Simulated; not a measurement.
Cartesian coordinates in Å:
```
F 0.265 1.233 -2.109
B 0.247 0.031 -1.541
C 0.810 -0.156 -0.121
Ge -0.669 0.042 1.178
H -0.267 -0.850 -2.175
H 1.559 0.591 0.154
H 1.201 -1.162 0.047
H -1.766 -0.997 0.894
H -0.111 -0.184 2.592
H -1.268 1.453 1.080
```

Total charge 0; spin multiplicity 1.

List the CAM-B3LYP/def2-TZVPP orbital energies in eV. (Estimate.)

Computed: Occupied: -10852.19, -1356.45, -1207.40, -1207.39, -1207.39, -673.69, -278.53, -186.89, -171.26, -121.55, -121.54, -121.54, -35.13, -35.13, -35.12, -35.08, -35.05, -35.05, -21.69, -17.18, -16.77, -15.06, -14.44, -13.94, -12.96, -11.34, -10.96, -10.75, -10.13. Lowest empty: 0.35, 1.46, 2.15, 2.53, 2.72, 2.93, 3.14, 3.44.
